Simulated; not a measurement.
Q: Coulomb parameter of the 3d shell of the cobalt ion Co+ in the model configuration [Ar] 3d7 4p1, as a second difference U = [E(n + 0.5) + E(n - 0.5) - 2 E(n)] / (0.5)^2 with all orbitals relaxed. "Bare": the charge of the atom changes with n. "Screened": the 4p shell takes up the change at fixed total charge, which measures U(3d,3d) + U(4p,4p) - 2 U(3d,4p). All-electron calculation, scalar-relativistic Kohn-Sham, PBEsol, spin-unpolarised, spherical densities, finite nucleus; Fermi nuclear charge, rms radius 3.7875 fm. Program: a radial shooting solver on a logarithmic mesh with Libxc functionals. Estimate both.

A: U(bare) = 14.552 eV, U(screened by 4p) = 4.853 eV, against the Slater integral F0(3d,3d) = 24.562 eV with frozen orbitals.

Timing: 5 timed runs behind this needed 0.11 to 0.12 s of wall time each (median 0.12 s), on one thread of Arm Neoverse N1. The hosts were shared, so the times are rough.
